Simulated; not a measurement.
Computed with an electronic-structure code on PBE0-D4/def2-TZVP structures; ΔE is electronic, products minus reactants. CCSD(T)/CBS adds triple-zeta CCSD(T) − MP2 to the extrapolated MP2 energy (def2 sets, frozen cores). This one scheme is used for every species. DFT in def2-TZVPP. For Se outer-core shells are correlated without core-valence functions, which leaves a few kJ/mol of doubt a bond. Scalar relativity is left out up to krypton. One conformer a species, not always the lowest.

Reaction (ligand exchange at the Si–C bond): `[SiH3]C[SiH2]C=S` + H₂Se → `[SiH3]C[SiH2][SeH]` + `C=S`

```csv
level,ΔE (kJ/mol)
B2PLYP,-60.2
BLYP,-57.1
```

(1) What does CCSD(T)/CBS give? (Estimate.)

Largest T1 diagnostic among the species: 0.016.

## Answers

(1) The calculation gave: -62.1 kJ/mol. The listed levels differ from it by 1.9, 5.0 kJ/mol.

Leaving LDA and LC-ωPBE aside and taking each functional with its dispersion term where it has one, the values, not all of them listed here, spread over 10.3 kJ/mol, from PBE-QIDH to BLYP-D4. LDA lies +7.7 kJ/mol from PBE without D4. From PBE to PBE0 (25 % exact exchange), in def2-TZVPP and without D4, ΔE moves by −3.4 kJ/mol.

CCSD(T)/CBS has its own doubt, a few kJ/mol and more with outer-core shells, so smaller differences from it don't rank the levels.

Wall times of runs on species here (3 to 13 atoms): BLYP-D4/def2-TZVPP single point (4 runs), 0.5 to 3.3 s each; PBE0-D4/def2-TZVP vibrational analysis (4 runs), 4.5 s to 4.1 min each. They ran on 2 to 4 threads of various AMD EPYC, Arm Neoverse and Intel Xeon processors (where recorded). Some hosts were shared, so the times are rough. The program was a development build.
